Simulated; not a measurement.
Excited configurations of U XLV: one electron is placed in a higher orbital outside [Kr] 4d10 4f1. The ground configuration is [Kr] 4d10 4f2. Method: scalar-relativistic Kohn-Sham, SCAN, spin-polarised, spherical densities, finite nucleus; open shells are filled with parallel spins first (spin-orbit coupling, left out, can overturn this in heavy ions); meta-GGA in the generalised Kohn-Sham scheme; Fermi nuclear charge, rms radius 5.8571 fm; computed with a radial shooting solver on a logarithmic mesh with Libxc functionals. Excitation = E - E(ground); binding = E(ion) - E, where the ion is the core of charge +45; n* = 45/sqrt(2 binding) in atomic units. These energies are relativistic, and a one-electron ion of charge +45 with no core already has n* below n in this formula (scalar-relativistic equation, point nucleus: 5s 4.953, 5d 4.986, 5f 4.993, 6p 5.971, 6d 5.985, 7p 6.970, 7d 6.984, 7f 6.990).

outer orbital  excitation (eV)  binding (eV)     n*  eigenvalue (eV)
5s                      408.27        1726.0  3.995          -1710.2
5d                      718.20        1416.1  4.411          -1400.4
5f                      862.57        1271.7  4.655          -1255.1
6p                      1115.6        1018.7  5.200          -1009.4
6d                      1198.6        935.73  5.426          -926.37
7p                      1419.0        715.26  6.206          -708.93
7d                      1468.5        665.75  6.433          -659.39
7f                      1513.5        620.77  6.662          -614.09

The Delta-SCF ionisation energy is 2134.3 eV (NIST Atomic Spectra Database: 2140 eV, theoretical). Self-interaction in the functional shifts the binding energies and quantum defects, so they are the method's values and not measured ones. Open shells are spherical and high-spin; term and fine-structure splittings are not resolved. Spin-orbit splitting is averaged out at the scalar-relativistic level.

Cost: 10 timed runs behind this took 0.17 to 0.19 s of wall time each (median 0.18 s), on one thread (processor not recorded).
